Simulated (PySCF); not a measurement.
Isomers of C4H13FN2Si2, mass 164.060 u with the commonest isotopes. Computed with PBE0/pcSseg-1 in PySCF (dipole) on a GFN2-xTB geometry, gas phase. One conformer each, none proved a minimum here; rigid rotors.

**Question.** Order these by radius of gyration √(Σ m r²/M), smallest first.
A. `[F:1][C@@H:2]1[CH2:3][N:4]([SiH3:5])[CH2:6][C@H:7]1[NH:8][SiH3:9]` with C6–C7–N8–Si9 -158°, F1–C2–C3–N4 -102°, C2–C3–N4–Si5 162°, C3–N4–C6–C7 40°, N4–C6–C7–N8 -152°
B. `[NH2:1][SiH2:2][SiH2:3][N:4]1[CH2:5][CH2:6][C@@H:7]([F:8])[CH2:9]1` with H–N1–Si2–Si3 -174° and 46°, N1–Si2–Si3–N4 -70°, Si2–Si3–N4–C5 -49°, Si3–N4–C5–C6 -98°, N4–C5–C6–C7 -33°, C5–C6–C7–F8 -108°, C6–C7–C9–N4 15°
C. `[CH3:1][C@:2]1([CH2:3][SiH2:4][F:5])[CH2:6][NH:7][SiH2:8][NH:9]1` with C1–C2–C3–Si4 173°, C2–C3–Si4–F5 104°, C1–C2–C6–N7 -84°, C2–C6–N7–Si8 -30°, C6–N7–Si8–N9 12°, N7–Si8–N9–C2 11°

**Answer.** C (2.265 Å), A (2.545 Å), B (2.578 Å).

**Question.** Order these by out-of-plane moment Σ m c² = (Ia + Ib − Ic)/2, smallest first.
A. `[CH3:1][C@:2]1([CH2:3][SiH2:4][F:5])[CH2:6][NH:7][SiH2:8][NH:9]1` with C1–C2–C3–Si4 173°, C2–C3–Si4–F5 104°, C1–C2–C6–N7 -84°, C2–C6–N7–Si8 -30°, C6–N7–Si8–N9 12°, N7–Si8–N9–C2 11°
B. `[NH2:1][SiH2:2][SiH2:3][N:4]1[CH2:5][CH2:6][C@@H:7]([F:8])[CH2:9]1` with H–N1–Si2–Si3 -174° and 46°, N1–Si2–Si3–N4 -70°, Si2–Si3–N4–C5 -49°, Si3–N4–C5–C6 -98°, N4–C5–C6–C7 -33°, C5–C6–C7–F8 -108°, C6–C7–C9–N4 15°
C. `[F:1][C@@H:2]1[CH2:3][N:4]([SiH3:5])[CH2:6][C@H:7]1[NH:8][SiH3:9]` with C6–C7–N8–Si9 -158°, F1–C2–C3–N4 -102°, C2–C3–N4–Si5 162°, C3–N4–C6–C7 40°, N4–C6–C7–N8 -152°

**Answer.** C (35.84 u·Å²), B (69.50 u·Å²), A (104.76 u·Å²).

**Question.** Order these by rotational constant A, largest first.
A. `[NH2:1][SiH2:2][SiH2:3][N:4]1[CH2:5][CH2:6][C@@H:7]([F:8])[CH2:9]1` with H–N1–Si2–Si3 -174° and 46°, N1–Si2–Si3–N4 -70°, Si2–Si3–N4–C5 -49°, Si3–N4–C5–C6 -98°, N4–C5–C6–C7 -33°, C5–C6–C7–F8 -108°, C6–C7–C9–N4 15°
B. `[F:1][C@@H:2]1[CH2:3][N:4]([SiH3:5])[CH2:6][C@H:7]1[NH:8][SiH3:9]` with C6–C7–N8–Si9 -158°, F1–C2–C3–N4 -102°, C2–C3–N4–Si5 162°, C3–N4–C6–C7 40°, N4–C6–C7–N8 -152°
C. `[CH3:1][C@:2]1([CH2:3][SiH2:4][F:5])[CH2:6][NH:7][SiH2:8][NH:9]1` with C1–C2–C3–Si4 173°, C2–C3–Si4–F5 104°, C1–C2–C6–N7 -84°, C2–C6–N7–Si8 -30°, C6–N7–Si8–N9 12°, N7–Si8–N9–C2 11°

**Answer.** A (2989 MHz), B (2443 MHz), C (1844 MHz).

```csv
SMILES,point group,Ia (u·Å²),Ib (u·Å²),Ic (u·Å²),κ,μa (D),μb (D),μc (D)
F[C@@H]1CN([SiH3])C[C@H]1N[SiH3],C1,206.87,891.95,1027.14,-0.92,0.24,0.94,1.67
C[C@]1(C[SiH2]F)CN[SiH2]N1,C1,274.04,672.56,737.08,-0.89,1.48,0.99,0.77
N[SiH2][SiH2]N1CC[C@@H](F)C1,C1,169.05,990.41,1020.47,-0.99,1.04,0.99,0.03
```

Timing: 3 timed runs behind this (PBE0/pcSseg-1 NMR shielding; inputs of 22 atoms) took 59 to 73 s of wall time each, on one thread of Arm Neoverse V1. The hosts were shared with other jobs.
